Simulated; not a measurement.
Other settings, tried on ScC4 (the lowest doublet isomer of a short search).

```yaml
crystal:
  periodic: [false, false, false]
  atoms:
    - {symbol: Sc, position_ang: [-1.269154, 0.587909, -0.018196]}
    - {symbol: C, position_ang: [0.669409, 1.544437, 0.153790]}
    - {symbol: C, position_ang: [0.959688, 0.315199, 0.073004]}
    - {symbol: C, position_ang: [0.381536, -0.936431, -0.053422]}
    - {symbol: C, position_ang: [-0.741479, -1.511113, -0.155177]}
basis:
  gaussian: {orbitals: cc-pVTZ-DK}
magnetization: {spin_polarized: true, initial_magnetization: 1}
hamiltonian: {xc: {name: PBEsol}, dispersion: d3bjatm}
```

```sh
$ dft run in.yaml --threads 4 --pin off --events-out ev --progress --plain --max-ram 8704MiB
```

Shortened log:

```
Functional definition: PBEsol
1105 factors; their error is unknown
mean field evaluation 1: about -24872.7990 eV, gradient 5.4e1 eV
mean field evaluation 2: about -24281.7642 eV, gradient 3.4e2 eV
mean field evaluation 4: about -24888.0612 eV, gradient 1.1e1 eV
mean field evaluation 8: about -24889.0551 eV, gradient 6.1e0 eV
mean field evaluation 16: about -24889.2622 eV, gradient 8.9e-3 eV
mean field evaluation 32: about -24888.0936 eV, gradient 1.1e1 eV
mean field evaluation 64: about -24888.7265 eV, gradient 2.8e0 eV
mean field -24889.26223085 eV, -914.6635164360 hartree, gradient 8.6e-6 eV, S^2 0.752385; 8 other end points of the search recorded, 0 dependent functions left out
reference -24889.26228766 eV, -914.6635185237 hartree; 23, 22 occupied and 165, 166 virtual orbitals, 1105 factors
Total energy: -24889.32103893 eV, -914.6656775931 hartree
Relativity: scalar
```

It took 7 s on 4 threads of Intel Xeon 6975P-C on a shared host.

DK, ANO-RCC and x2c sets are all-electron and run with scalar relativity unless a key says otherwise.
